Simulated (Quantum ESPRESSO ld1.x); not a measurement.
Species: Ce II. Configuration: [Xe] 4f1 5d(up 2, down 0). Calculated with ld1.x of Quantum ESPRESSO 7.5: scalar-relativistic Kohn-Sham, LDA (Slater exchange, Perdew-Wang correlation), spin-polarised, spherical densities, point nucleus, Perdew-Zunger self-interaction correction; open shells are filled with parallel spins first.

Normalised radial functions P(r) = r R(r), r in bohr:

```
   r/bohr * 5s down, o 5p down, + 4f up (the largest magnitude, 0.949, reaches the edge; | marks zero, & curves that meet)
0.0008653                             &*
 0.001163                             &*
 0.001564                             &*
 0.002103                             & *
  0.00285                             & *
 0.003832                             &  *
 0.005152                             &  *
 0.006926                             +o  *
 0.009312                             +o  *
  0.01252                             +o  *
  0.01683                             + o *
  0.02281                             + *o
  0.03067                             &   o
  0.04124                          *  +     o
  0.05544                       *     +     o
  0.07454                      *      |+   o
   0.1002                         *   |&
   0.1347                         o   |  &
   0.1826                     o       |     +  *
   0.2455                      o      |       * +
   0.3301                           * |o              +
   0.4438                *            |          o          +
   0.5966                 *           |           o              +
   0.8022                             o   *                      +
    1.078             o               |                     *+
    1.462    o                        |                +         *
    1.965        o                    |          +       *
    2.642                 o           |     + *
    3.552                        o    | &
    4.776                            o*+
    6.421                             &
    8.633                             &
```

5s down: eigenvalue -49.681 eV, 4 radial nodes at r = 0.0303, 0.120, 0.316, 0.754 bohr, <r> = 1.52 bohr, 90 % of the charge inside 2.19 bohr. 5p down: eigenvalue -31.562 eV, 3 radial nodes at r = 0.107, 0.318, 0.807 bohr, <r> = 1.77 bohr, 90 % of the charge inside 2.60 bohr. 4f up: eigenvalue -19.222 eV, 0 radial nodes, <r> = 1.07 bohr, 90 % of the charge inside 1.83 bohr.

Run time: the run behind this needed 4.6 s on one thread (processor not recorded).
